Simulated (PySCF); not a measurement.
Computed with TPSSh-D3(BJ)/def2-TZVP // BP86-D3(BJ)/def2-SVP (PySCF). Gas-phase values, no solvent. One relaxed conformer stands for a flexible species; it need not be the lowest. 

Reference species: [W(OH)6] (neutral, multiplicity 1).

```
Item                    Value
-------------------  --------
LUMO                 -3.18 eV
coordination number         6
```

Changed species: [W(CH3)6] (6 of 6 OH replaced by CH3; the reference has 0 of 6 OH replaced by CH3).

Task: What does the change do to the LUMO and coordination number?

Result: the LUMO rises by 0.70 eV, to -2.48 eV; the coordination number hardly moves.
